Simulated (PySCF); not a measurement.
## Radon: a sound run and one with changed settings

Sound run: Rn [Rn], Rn⁺ [Xe] 4f14 5d10 6s2 6p5. Computed with PySCF 2.14 in def2-TZVP with the def2 core potential (60 electrons) (6s5p3d2f, 50 functions), with scalar relativity through the core potential. The sound run starts from symmetry-adapted Hartree-Fock orbitals and uses a fine grid where one is needed.

Changed run: 6 angular points. This setting is unsound on purpose.

| species | method | sound run (hartree) | changed run (hartree) | converged |
| --- | --- | --- | --- | --- |
| Rn | UHF | -287.54298 | -287.54298 | yes |
| Rn | PBE | -288.71180 | -296.99574 | yes |
| Rn | TPSS | -288.60575 | -297.46113 | yes |
| Rn⁺ | UHF | -287.14746 | -287.14746 | yes |
| Rn⁺ | PBE | -288.28492 | -296.02988 | yes |
| Rn⁺ | TPSS | -288.17809 | -296.48252 | yes |

Ionisation energy of Rn:

| method | sound run (eV) | changed run (eV) |
| --- | --- | --- |
| UHF | 10.763 | 10.763 |

A coarse angular grid integrates products of high-l functions wrongly, so density functionals can shift, and the SCF can exploit the error; Hartree-Fock and MP2 need no grid.

For comparison, NIST gives 10.748 eV between the lowest levels.

Cost: 16 of the runs behind this (PySCF) needed 0.02 to 0.98 s of wall time each (median 0.12 s), on one thread of AMD EPYC 9R45. The hosts were shared with other jobs, which can slow a run. Work shared with other runs, such as the integrals, isn't counted.
